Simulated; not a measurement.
Reaction (isomerisation): `C[C@@H]1CCC[C@@H](C)C1` → `C[C@H]1CC[C@H](C)CC1`

Calculated with an electronic-structure code (gas phase, PBE0-D4/def2-TZVP geometries, no zero-point term in ΔE). CCSD(T)/CBS adds triple-zeta CCSD(T) − MP2 to the extrapolated MP2 energy (def2 sets, frozen cores). Functionals use def2-TZVPP. B3LYP here is the variant with VWN-RPA as its local correlation; programs differ in this. HSE06 is defined as in plane-wave codes.

```tsv
level	ΔE (kcal/mol)	difference from CCSD(T)/CBS
LDA (SPW92)	-1.8	-0.1
PBE-D4	-1.7	0.0
BLYP-D4	-1.5	0.2
r2SCAN-D4	-2.0	-0.3
PBE0-D4	-1.8	-0.1
B3LYP-D4	-1.6	0.1
r2SCANh-D4	-2.0	-0.3
r2SCAN0-D4	-1.9	-0.2
HSE06-D4	-1.8	-0.1
BHLYP-D4	-1.8	-0.1
CAM-B3LYP-D4	-1.8	-0.1
ωB97X-V	-1.7	0.0
ωB97M-V	-1.7	0.0
PBE-QIDH	-1.9	-0.2
PBE	-2.2	-0.5
revPBE	-2.4	-0.7
BLYP	-2.4	-0.7
r2SCAN	-2.1	-0.4
PBE0	-2.2	-0.5
B3LYP	-2.3	-0.6
r2SCANh	-2.1	-0.4
HSE06	-2.2	-0.5
BHLYP	-2.3	-0.6
CAM-B3LYP	-2.2	-0.5
LC-ωPBE	-2.0	-0.3
RPA@PBE/def2-TZVPP	-1.5	0.2
MP2/def2-SVP	-1.6	0.1
CCSD/def2-SVP	-1.7	0.0
CCSD(T)/def2-SVP	-1.6	0.1
HF/def2-TZVPP	-2.6	-0.9
MP2/def2-TZVPP	-1.6	0.1
SCS-MP2/def2-TZVPP	-1.7	0.0
CCSD/def2-TZVPP	-1.7	0.0
CCSD(T)/def2-TZVPP	-1.6	0.1
HF/def2-QZVPP	-2.6	-0.9
MP2/def2-QZVPP	-1.7	0.0
SCS-MP2/def2-QZVPP	-1.8	-0.1
HF/CBS(def2)	-2.6	-0.9
MP2/CBS(def2)	-1.7	0.0
CCSD/CBS(def2)	-1.9	-0.2
CCSD(T)/CBS	-1.7	0
```

Largest T1 diagnostic among the species: 0.009.

Leaving LDA and LC-ωPBE aside and taking each functional with its dispersion term where it has one, the values, not all of them listed here, spread over 0.6 kcal/mol, from B2PLYP to revPBE-D4. In def2-TZVPP, CCSD(T) changes the Hartree–Fock value by +1.0 kcal/mol (the triples alone add +0.1 kcal/mol) and MP2 changes it by +1.0 kcal/mol.

CCSD(T)/CBS has its own doubt, a few kJ/mol and more with outer-core shells, so smaller differences from it don't rank the levels.

Wall times of runs on species here (24 atoms): r2SCAN0-D4/def2-TZVPP single point (2 runs), 3.6 to 8 s each; BHLYP-D4/def2-TZVPP single point (2 runs), 4.2 to 9 s each; CAM-B3LYP-D4/def2-TZVPP single point (2 runs), 3 to 13 s each; B97M-V/def2-TZVPP single point (2 runs), 7 to 11 s each; MP2/def2-QZVPP single point (2 runs), 7 to 19 s each; CCSD(T)/def2-TZVPP single point (2 runs), 26 to 65 s each. They ran on one NVIDIA H100 GPU, with 4 threads of AMD EPYC 7R13. The hosts and some GPUs were shared with other jobs. The program was a development build.
